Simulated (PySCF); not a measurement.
Isomers C₈H₇NO:

A. `C#Cc1cc[n+]([O-])c(C)c1`
B. `Oc1ccn2cccc2c1`
C. `c1coc(-n2cccc2)c1`

Spectrum 1. ¹H NMR (400 MHz, computed): δ 7.97 (d, 1H), 7.16 (m, 1H), 7.03 (m, 1H), 6.68 (s, 1H), 6.57 (d, 1H), 6.46 (m, 1H), 4.02 (br s, 1H). ¹³C{¹H} NMR (computed): δ 155.7 (C), 137.3 (C), 129.8 (CH), 121.8 (CH), 111.4 (CH), 109.4 (CH), 103.2 (CH), 101.6 (CH).

Spectrum 2. ¹H NMR (400 MHz, computed): δ 8.36 (d, 1H), 7.62 (s, 1H), 7.47 (d, 1H), 3.03 (s, 1H), 2.52 (s, 3H). ¹³C{¹H} NMR (computed): δ 154.7 (C), 143.7 (CH), 136.5 (CH), 134.4 (CH), 117.9 (C), 91.4 (CH), 86.8 (C), 21.4 (CH3).

Spectrum 3. ¹H NMR (400 MHz, computed): δ 7.20 (m, 1H), 7.19 (m, 2H), 6.73 (m, 1H), 6.51 (m, 2H), 6.28 (m, 1H). ¹³C{¹H} NMR (computed): δ 155.5 (C), 139.7 (CH), 119.4 (CH), 118.7 (CH), 116.6 (CH), 95.8 (CH).

Theory: σ from GIAO-PBE0/pcSseg-1, GFN2-xTB geometry, in PySCF 2.14.0 with density-fitted response routines (rapidly exchanging positions averaged, in vacuum, non-relativistic, one conformer).

Referencing at the same level of theory: ¹H, ¹³C against TMS. Where no couplings were computed, multiplicities follow the n + 1 count of equivalent neighbours, and m marks all less simple cases (inequivalent or close neighbours, rings, F or P nearby). Shifts are as computed. Against solution values, carbons near 30 ppm lie about +3 ppm off and those near 130 ppm about +5 ppm. Of 1211 compounds with measured shifts, 218 miss one by over three times the rms of a fit or turn the order of signals round; such compounds aren't used in these exercises. OH and NH positions are gas-phase values without hydrogen bonding to other molecules.

Which spectrum belongs to which compound?

Results:

1–B, 2–A, 3–C.

- Spectrum 1 (B): 8 ¹³C signals; δC 155.7 is an aromatic carbon bearing oxygen; δC 109.4 is an aromatic CH.
- Spectrum 2 (A): 8 ¹³C signals; δC 143.7 is an aromatic CH next to a ring nitrogen; δC 136.5 is an aromatic CH.
- Spectrum 3 (C): 6 ¹³C signals; δC 155.5 is an aromatic carbon bearing nitrogen; δH 7.20 is the hydrogen on an aromatic CH next to the ring oxygen.

Cost: 3 timed runs behind this (PBE0/pcSseg-1 NMR shielding; inputs of 17 atoms) took 69 to 81 s of wall time each, on one thread of AMD EPYC 7R43 or Arm Neoverse N1. The hosts were shared with other jobs, which can slow a run.
